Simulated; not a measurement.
All-electron atom: Cf65+ in [Ar] 3d10 4s2 4p3.

All-electron calculation, non-relativistic Kohn-Sham, TPSS, spin-polarised, spherical densities, point nucleus; open shells are filled with parallel spins first (spin-orbit coupling, left out, can overturn this in heavy ions); meta-GGA in the generalised Kohn-Sham scheme; relativity is left out, which matters for an element this heavy. Program: a radial shooting solver on a logarithmic mesh with Libxc functionals.

Energy parts (eV):
part                       energy
total                  -711764.98
kinetic                 711714.46
electron-nucleus      -1528880.16
Hartree                 114106.02
exchange-correlation     -8705.30

Orbitals (lengths in bohr, moments of r in powers of bohr; r(max) is where P^2 peaks; r(90%) holds 90 % of the orbital's charge):
orbital  occ.  eigenvalue (eV)       <r^4>      <r>   r(max)  r(90%)
1s up       1        -118652.8   2.537e-07  0.01542  0.01024  0.0274
1s down     1        -118648.3   2.537e-07  0.01542  0.01024  0.0274
2s up       1        -24122.51  0.00003890  0.06425  0.05525  0.0983
2s down     1        -24120.82  0.00003888  0.06425  0.05525  0.0983
2p up       3        -23523.34  0.00002400  0.05414  0.04273  0.0872
2p down     3        -23519.84  0.00002400  0.05414  0.04274  0.0872
3s up       1        -8947.907    0.001114   0.1559   0.1470   0.226
3s down     1        -8944.811    0.001110   0.1559   0.1471   0.226
3p up       3        -8665.571   0.0009504   0.1474   0.1375   0.218
3p down     3        -8661.429   0.0009478   0.1473   0.1375   0.218
3d up       5        -8153.397   0.0005848   0.1271   0.1067   0.194
3d down     5        -8149.238   0.0005834   0.1271   0.1067   0.194
4s up       1        -4567.804     0.01338   0.2970   0.2973   0.417
4s down     1        -4542.932     0.01345   0.2972   0.2974   0.418
4p up       3        -4437.593     0.01278   0.2914   0.2912   0.413
4p down     0        -4413.386     0.01283   0.2915   0.2912   0.414

The highest occupied level is 4p up at -4437.6 eV. Summed over all electrons, <r^2> = 0.9096 bohr^2, which gives a Langevin (diamagnetic) susceptibility term of -0.72 x 10^-6 cm^3/mol. The density falls to 0.001 e/bohr^3 at r = 0.75 bohr. For comparison, the ionisation energy in NIST's Atomic Spectra Database is 4570 eV (theoretical). In exact Kohn-Sham theory the highest level is minus the ionisation energy, but local and semilocal functionals leave it too shallow, through self-interaction and a potential that decays too fast; potentials with the right tail come closer. The spin density at the nucleus is 3.510 e/bohr^3 (1s -5.811, 2s 2.536, 3s 3.273, 4s 3.512). The electron density at the nucleus is 6.823e+05 e/bohr^3. Spin moment in Bohr magnetons: 3. Virial ratio -V/T = 2.00007.

Run time: the run behind this needed 0.11 s of wall time on one thread (processor not recorded).
